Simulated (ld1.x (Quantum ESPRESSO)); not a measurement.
Scattering properties, ultrasoft potential for Hf (Z = 72)

```
Element                 : hafnium (Hf)
Generator               : ld1.x (Quantum ESPRESSO) 7.5
Type                    : ultrasoft
Functional              : LDA (PZ)
Relativity              : fully relativistic
Frozen core             : [Kr] 4d10 4f14 5s2
Valence charge          : 10
Reference configuration : 5p6 5d2 6s1 6p0 (charge +1)
Partial waves           : 6s (bound): rcut 2.30, rcutus 3.20 bohr; 6s channel at 2.4 Ry: rcut 2.30, rcutus 3.20 bohr; 5p (bound): rcut 2.35, rcutus 2.55 bohr; 6p (bound, empty): rcut 2.35, rcutus 2.55 bohr; 5d (bound): rcut 2.70, rcutus 3.05 bohr; 5d channel at -0.4 Ry: rcut 2.70, rcutus 3.05 bohr
Local potential         : all-electron potential smoothed inside 2.60 bohr (lloc = -2)
Core correction         : none
Augmentation charge     : PSQ, inside the norm-conserving radii
```

Open shells are filled in proportion to 2j + 1 (rel_dist='average').

The phase is arctan(r·u′/u) with u = r·R(r), unwrapped; energies in Ry, scanned from -5 to 5 Ry. A pole is an energy at which the radial function vanishes at the test radius. The pseudo phase is shifted by a multiple of π to meet the all-electron one at the reference energy, and phase errors are pseudo minus all-electron; the curves can meet again beyond the range given. Levels narrower than the energy grid can be missing from the lists of poles.

Problem. For each channel, where are the poles, and over which energies does the pseudopotential scatter like the atom?

Solution.

```csv
channel,radius (bohr),reference energy (Ry),"poles, all-electron","poles, pseudo",unbroken range about the reference energy with phases within 0.05 rad,phase error 1 Ry above the reference energy (rad)
s,3.51,-0.83,"0.01, 4.85","0.01, 4.73, 4.80",below 4.7,-0.001
p1/2,3.51,-0.52,"-3.54, 0.78","-3.54, 0.80",below 2.3,+0.003
p3/2,3.51,-0.47,"-2.96, 1.07","-2.96, 1.06",below 2.8,-0.001
d3/2,3.51,-0.72,"-0.51, 2.77","-0.51, 2.86",below 4.2,+0.000
d5/2,3.51,-0.68,"-0.45, 2.85","-0.45, 2.93",below 4.4,+0.000
```

Phases in the p3/2 channel:

```tsv
E (Ry)	all-electron	pseudo
-5.00	1.429	1.429
-4.74	1.425	1.425
-4.48	1.419	1.419
-4.22	1.413	1.413
-3.96	1.405	1.405
-3.70	1.396	1.396
-3.44	1.384	1.384
-3.18	1.358	1.358
-2.92	-1.692	-1.692
-2.66	-1.763	-1.763
-2.40	-1.786	-1.786
-2.14	-1.809	-1.809
-1.88	-1.837	-1.837
-1.62	-1.874	-1.874
-1.36	-1.928	-1.928
-1.10	-2.014	-2.014
-0.84	-2.177	-2.177
-0.58	-2.564	-2.564
-0.32	-3.469	-3.469
-0.06	-4.170	-4.171
0.20	-4.441	-4.442
0.46	-4.569	-4.570
0.72	-4.644	-4.645
0.98	-4.697	-4.698
1.24	-4.738	-4.740
1.50	-4.774	-4.777
1.76	-4.811	-4.815
2.02	-4.850	-4.857
2.28	-4.899	-4.910
2.54	-4.967	-4.988
2.80	-5.079	-5.128
3.06	-5.310	-5.457
3.32	-5.943	-6.378
3.58	-6.952	-7.212
3.84	-7.394	-7.500
4.10	-7.567	-7.625
4.36	-7.656	-7.694
4.62	-7.711	-7.740
4.88	-7.748	-7.772
```

Run time: the calculation behind this took 1.6 s on one thread (processor not recorded).
